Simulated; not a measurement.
The numbers below are computed, except where a source is named.
Task: Coulomb parameter of the 6d shell of the bohrium ion Bh+ in the model configuration [Rn] 5f14 6d2.5 7s2 7p1.5, as a second difference U = [E(n + 0.25) + E(n - 0.25) - 2 E(n)] / (0.25)^2 with all orbitals relaxed. "Bare": the charge of the atom changes with n. "Screened": the 7p shell takes up the change at fixed total charge, which measures U(6d,6d) + U(7p,7p) - 2 U(6d,7p). Code: a radial shooting solver on a logarithmic mesh with Libxc functionals. Model: scalar-relativistic Kohn-Sham, LDA (Slater exchange, Perdew-Wang correlation), spin-unpolarised, spherical densities, point nucleus. Estimate both.

Result: U(bare) = 9.575 eV, U(screened by 7p) = 1.636 eV, against the Slater integral F0(6d,6d) = 12.709 eV with frozen orbitals.

Cost: 5 timed runs behind this took 0.21 to 0.24 s of wall time each (median 0.22 s), on one thread (processor not recorded).
